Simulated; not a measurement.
The gradient vanishes at this geometry of SnH3(NH2) (point group C2v).

```xyz
7

Sn     0.0000     0.8128     0.0000
H      1.7787     0.7881     0.0000
H      0.0000     2.6446     0.0000
H     -1.7787     0.7881     0.0000
N      0.0000    -1.2943     0.0000
H      0.0000    -1.8697     0.8387
H      0.0000    -1.8697    -0.8387
```
Charge 0, spin multiplicity 1.

**Question.** A frequency calculation with PBE/def2-TZVP with def2 ECPs, restricted follows. What does it show?

**Answer.** Saddle of order 3, 1628i, 1340i, 642i cm⁻¹. Modes (cm⁻¹): 1628i, 1340i, 642i, 448, 477, 508, 642, 841, 958, 1415, 1481, 1650, 1652, 3454, 3569. The lowest imaginary mode moves mainly H7, H6, H2, H4. Stepping along it and relaxing lowers the energy by 28.3 kcal/mol: the bonds are kept, in a shape that is four-coordinate with largest angles of 180° and 169°, trans H/H, H/N (that point against this one: N–Sn 2.06 against 2.11 Å; sorted bond angles differing by up to 9°; H–N–Sn–H torsions 0/180° against 90°), and the point group is then C2v (first-order saddle, 745i cm⁻¹). Further pushes lead 45.7 kcal/mol lower still, to a minimum (same bonds, tetrahedral; Cs).
